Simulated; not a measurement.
All-electron atom: Cs IV in [Kr] 4d8 5s2 5p4 5d2 (not the ground configuration). All-electron calculation, Dirac Kohn-Sham, BLYP, spin-unpolarised, spherical densities, point nucleus; open shells fill j = l - 1/2 first. Program: a radial shooting solver on a logarithmic mesh with Libxc functionals.

Spin-orbit splittings of the eigenvalues, e(l+1/2) - e(l-1/2), with zeta = 2 splitting/(2l+1) and mean radii in bohr:

\begin{tabular}{lrrrrr}
shell & occ. & splitting (eV) & zeta (eV) & <r> j=l-1/2 & <r> j=l+1/2 \\ \hline
2p & 6 & 352.4 & 235.0 & 0.09402 & 0.09991 \\
3p & 6 & 67.62 & 45.08 & 0.2885 & 0.3003 \\
3d & 10 & 14.37 & 5.749 & 0.2711 & 0.2748 \\
4p & 6 & 14.31 & 9.539 & 0.7101 & 0.7360 \\
4d & 8 & 2.472 & 0.9887 & 0.8015 & 0.8106 \\
4f & 0 & 0.2410 & 0.06885 & 1.112 & 1.118 \\
5p & 4 & 2.456 & 1.637 & 1.740 & 1.804 \\
5d & 2 & 0.2939 & 0.1176 & 2.354 & 2.379 \\
6p & 0 & 0.5256 & 0.3504 & 3.897 & 4.003 \\
\end{tabular}

Cost: the run behind this took 0.14 s on one thread (processor not recorded).
